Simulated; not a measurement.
Gd III, 62 electrons, occupied as [Kr] 4d10 4f7 5p6 5d1 6s2 (not the ground configuration).

All-electron calculation, Dirac Kohn-Sham, PBE, spin-unpolarised, spherical densities, point nucleus; open shells fill j = l - 1/2 first. Program: a radial shooting solver on a logarithmic mesh with Libxc functionals.

Energy parts (eV):
part                      energy
total                 -306826.72
kinetic                334627.16
electron-nucleus      -752207.15
Hartree                117524.07
exchange-correlation    -6770.80

Orbitals (lengths in bohr, moments of r in powers of bohr; <r^-3> diverges for s and p1/2; r(90%) holds 90 % of the orbital's charge):
orbital  occ.  eigenvalue (eV)   <1/r>  <r^-3>      <r>  r(90%)
1s1/2       2        -50080.07   71.68       -  0.02190  0.0396
2s1/2       2        -8287.089   17.10       -  0.09274   0.144
2p1/2       2        -7869.773   17.07       -  0.07746   0.128
2p3/2       4        -7173.829   15.09    9904  0.08430   0.137
3s1/2       2        -1857.616   6.232       -   0.2439   0.358
3p1/2       2        -1676.907   6.147       -   0.2336   0.351
3p3/2       4        -1534.132   5.644    2100   0.2467   0.369
3d3/2       4        -1222.390   5.521   352.7   0.2187   0.341
3d5/2       6        -1191.282   5.396   313.6   0.2228   0.347
4s1/2       2        -395.6142   2.603       -   0.5530   0.794
4p1/2       2        -325.2823   2.497       -   0.5649   0.822
4p3/2       4        -293.5574   2.326   467.6   0.5944   0.864
4d3/2       4        -177.7165   2.110   66.74   0.6298   0.946
4d5/2       6        -171.9775   2.068   58.52   0.6401   0.961
5s1/2       0         -74.2594   1.028       -    1.301    1.86
5p1/2       2         -54.0435  0.9227       -    1.433    2.07
5p3/2       4         -49.1648  0.8656   71.53    1.512    2.19
4f5/2       6         -35.3112   1.568   8.577   0.8192    1.38
4f7/2       1         -34.5250   1.552   8.289   0.8283    1.39
5d3/2       1         -22.0144  0.6318   6.148    2.041    3.07
5d5/2       0         -21.4944  0.6199   5.358    2.077    3.13
6s1/2       2         -18.5641  0.4136       -    3.098    4.40
6p1/2       0         -13.8470  0.3547       -    3.594    5.14
6p3/2       0         -13.0847  0.3384   11.35    3.756    5.36
6d3/2       0          -7.2030  0.2440   1.054    5.302    7.60
6d5/2       0          -7.1129  0.2415  0.9385    5.359    7.68

The highest occupied level is 6s1/2 at -18.564 eV. The configuration is held as typed, so some empty levels lie below it. Summed over all electrons, <r^2> = 56.01 bohr^2, which gives a Langevin (diamagnetic) susceptibility term of -44.4 x 10^-6 cm^3/mol. The density falls to 0.001 e/bohr^3 at r = 4.52 bohr.

Time and hardware: the run behind this took 0.29 s of wall time on one thread (processor not recorded).
